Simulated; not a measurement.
Reactions of H4OSSiZn, SMILES `[SiH3][O][Zn][SH]`.

Program: an electronic-structure code. Geometries: PBE0-D4/def2-TZVP. ΔE: electronic, gas phase. CCSD(T)/CBS adds triple-zeta CCSD(T) − MP2 to the extrapolated MP2 energy (def2 sets, frozen cores). This one scheme is used for every species. DFT in def2-TZVPP. def2 core potentials past Kr. For Sn, Te outer-core shells are correlated without core-valence functions, which leaves a few kJ/mol of doubt a bond. Scalar relativity is left out up to krypton. Each species was taken in one conformer, which may not be the lowest.

```json
{"reaction": "`[SiH3][O][Zn][SH]` + H₂O → `[OH][Zn][SH]` + `O[SiH3]`", "r2SCAN-D4 (kJ/mol)": "20", "PBE-D4 (kJ/mol)": "16", "RPA@PBE/def2-TZVPP (kJ/mol)": "26", "CCSD(T)/CBS(def2) (kJ/mol)": "27"}
{"reaction": "`[SiH3][O][Zn][SH]` + H₂O → `[OH][Zn][O][SiH3]` + H₂S", "r2SCAN-D4 (kJ/mol)": "61", "PBE-D4 (kJ/mol)": "62", "RPA@PBE/def2-TZVPP (kJ/mol)": "49", "CCSD(T)/CBS(def2) (kJ/mol)": "64"}
{"reaction": "`[SiH3][O][Zn][SH]` + H₂Te → `[SiH3][TeH]` + `[OH][Zn][SH]`", "r2SCAN-D4 (kJ/mol)": "46", "PBE-D4 (kJ/mol)": "30", "RPA@PBE/def2-TZVPP (kJ/mol)": "60", "CCSD(T)/CBS(def2) (kJ/mol)": "48"}
{"reaction": "`[SiH3][O][Zn][SH]` + H₂ → `[SiH3][O][ZnH]` + H₂S", "r2SCAN-D4 (kJ/mol)": "64", "PBE-D4 (kJ/mol)": "61", "RPA@PBE/def2-TZVPP (kJ/mol)": "51", "CCSD(T)/CBS(def2) (kJ/mol)": "69"}
{"reaction": "`[SiH3][O][Zn][SH]` → `[OH][Zn][SH]` + `[SiH2]`", "r2SCAN-D4 (kJ/mol)": "360", "PBE-D4 (kJ/mol)": "329", "RPA@PBE/def2-TZVPP (kJ/mol)": "322", "CCSD(T)/CBS(def2) (kJ/mol)": "344"}
{"reaction": "`[SiH3][O][Zn][SH]` + HCl → `[SH][Zn][Cl]` + `O[SiH3]`", "r2SCAN-D4 (kJ/mol)": "-73", "PBE-D4 (kJ/mol)": "-72", "RPA@PBE/def2-TZVPP (kJ/mol)": "-57", "CCSD(T)/CBS(def2) (kJ/mol)": "-71"}
{"reaction": "`[SiH3][O][Zn][SH]` + NH₃ → `[NH2][Zn][O][SiH3]` + H₂S", "r2SCAN-D4 (kJ/mol)": "81", "PBE-D4 (kJ/mol)": "79", "RPA@PBE/def2-TZVPP (kJ/mol)": "69", "CCSD(T)/CBS(def2) (kJ/mol)": "83"}
{"reaction": "`[SiH3][O][Zn][SH]` + `[CH3][SnH3]` → `[CH3][SnH2][SiH3]` + `[OH][Zn][SH]`", "r2SCAN-D4 (kJ/mol)": "75", "PBE-D4 (kJ/mol)": "55", "RPA@PBE/def2-TZVPP (kJ/mol)": "86", "CCSD(T)/CBS(def2) (kJ/mol)": "77"}
{"reaction": "`[SiH3][O][Zn][SH]` + CH₃SH → `C[S][Zn][SH]` + `O[SiH3]`", "r2SCAN-D4 (kJ/mol)": "-26", "PBE-D4 (kJ/mol)": "-32", "RPA@PBE/def2-TZVPP (kJ/mol)": "-9", "CCSD(T)/CBS(def2) (kJ/mol)": "-22"}
```

Largest T1 diagnostic: 0.016, for `[OH][Zn][O][SiH3]`.

Wall times of runs on species here (2 to 11 atoms): PBE0-D4/def2-TZVPP single point (19 runs), 0.05 to 3.2 s each; CCSD(T)/def2-TZVPP single point (12 runs), 0.1 s to 2.1 min each; PBE-D4/def2-TZVPP single point (19 runs), 0.1 to 2.7 s each; r2SCAN-D4/def2-TZVPP single point (19 runs), 0.2 to 5.5 s each; PBE0-D4/def2-TZVP relaxation (19 runs), 0.15 s to 2.1 min each; PBE0-D4/def2-TZVP vibrational analysis (19 runs), 0.15 s to 2 min each. They ran on 2 to 4 threads of various AMD EPYC, Arm Neoverse and Intel Xeon processors (where recorded). Some hosts were shared, and the program was a development build.
